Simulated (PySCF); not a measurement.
Geometries of 2 isomers of C3H9BrOSi, from PBE0-D3(BJ)/def2-SVP geometry optimisation, gas phase in PySCF. One conformer each, no zero-point energy, no frequencies.

Question: Which isomer lies lower at this level?
A.
```xyz
15
angstrom
C     -1.638    0.377    0.181
C     -0.349    0.250   -0.614
C      0.881    0.405    0.253
O      2.042    0.279   -0.541
Si     3.576    0.624   -0.048
Br     3.675    2.725    0.700
H     -2.519    0.253   -0.465
H     -1.701   -0.386    0.974
H     -1.718    1.364    0.664
H     -0.307    1.014   -1.408
H     -0.298   -0.728   -1.121
H      0.868    1.392    0.752
H      0.884   -0.362    1.052
H      4.456    0.490   -1.232
H      4.008   -0.245    1.083
```
B.
```xyz
15
angstrom
C      0.642   -1.210   -1.311
C     -0.165   -0.202   -0.514
C     -0.164    1.182   -1.134
Br     0.660   -0.066    1.305
Si    -1.915   -0.837   -0.112
O     -1.819   -2.266    0.731
H      0.628   -2.202   -0.839
H      1.689   -0.887   -1.424
H      0.203   -1.307   -2.318
H     -0.719    1.908   -0.522
H     -0.641    1.134   -2.127
H      0.862    1.559   -1.271
H     -2.631    0.244    0.631
H     -2.629   -1.156   -1.383
H     -1.270   -2.214    1.522
```

Answer: A. That is `CCCO[SiH2]Br`, 17.5 kcal/mol below the other.

```csv
SMILES,atoms numbered as above,E (Eh),relative (kcal/mol),relative (kJ/mol),dipole (D)
CCCO[SiH2]Br,[CH3:1][CH2:2][CH2:3][O:4][SiH2:5][Br:6],-3057.50608,0.0,0.0,1.51
CC(C)(Br)[SiH2]O,[CH3:1][C:2]([CH3:3])([Br:4])[SiH2:5][OH:6],-3057.47818,17.5,73.2,1.50
```

As drawn, the higher has an O–H bond and an Si–C bond, which the lower lacks.

Run times: of two timed runs behind this (PBE0-D3(BJ)/def2-SVP geometry optimisation; inputs of 15 atoms), the shorter took 65 s of wall time and the longer 66 s, on one thread of Arm Neoverse N1 (where recorded). Some hosts were shared, so the times are rough.
